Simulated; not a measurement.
Reactions of CH9BN2Si (`CN[SiH2]BN`).

Computed with an electronic-structure code on PBE0-D4/def2-TZVP structures; ΔE is electronic, products minus reactants. CCSD(T)/CBS adds triple-zeta CCSD(T) − MP2 to the extrapolated MP2 energy (def2 sets, frozen cores). This one scheme is used for every species, atoms too. For atomizations the MP2-based limit and the directly extrapolated one differ by several kJ/mol either way, and by 10 to 25 for some Ge, Se and Sn compounds, so smaller differences from it don't rank the levels. No spin–orbit coupling; open shells (•) take unrestricted orbitals. Spin–orbit coupling would lower the free atoms: a little for B, C, Si. def2 core potentials past Kr. Bonds to In, Se are less sure, by a few kJ/mol each and by 10 to 20 or more in all where they break to atoms, as the def2 sets lack core-valence functions. Scalar relativity is left out up to krypton. Each species was taken in one conformer, which may not be the lowest.

Order these by ΔE at CCSD(T)/CBS, lowest first. (Best estimate.)
A. `CN[SiH2]BN` + `C=C` → `C=C[SiH2]BN` + CH₃NH₂
B. `CN[SiH2]BN` + `[Cl][InH][SeH]` → `C[Se][InH][Cl]` + `NB[SiH2]N`
C. `CN[SiH2]BN` + CH₃NH₂ → `CNBN` + `CN[SiH3]`
D. `CN[SiH2]BN` + `O=COCO` → `COCOC=O` + `NB[SiH2]N`
E. `CN[SiH2]BN` + CH₄ → `C[SiH2]BN` + CH₃NH₂
F. `CN[SiH2]BN` → B• + C• + 9 H• + 2 N• + Si•

C (-112.0 kJ/mol), B (-27.3 kJ/mol), D (+23.5 kJ/mol), A (+46.0 kJ/mol), E (+54.5 kJ/mol), F (+4960.9 kJ/mol).

Largest T1 diagnostic: 0.015, for `O=COCO`.

Wall-clock times of runs on species here (5 to 14 atoms): PBE0-D4/def2-TZVP relaxation (13 runs), 0.85 to 57 s each; PBE0-D4/def2-TZVP vibrational analysis (12 runs), 1.7 s to 4.2 min each. They ran on 2 to 4 threads of various AMD EPYC, Arm Neoverse and Intel Xeon processors (where recorded). Some hosts were shared, and the program was a development build.
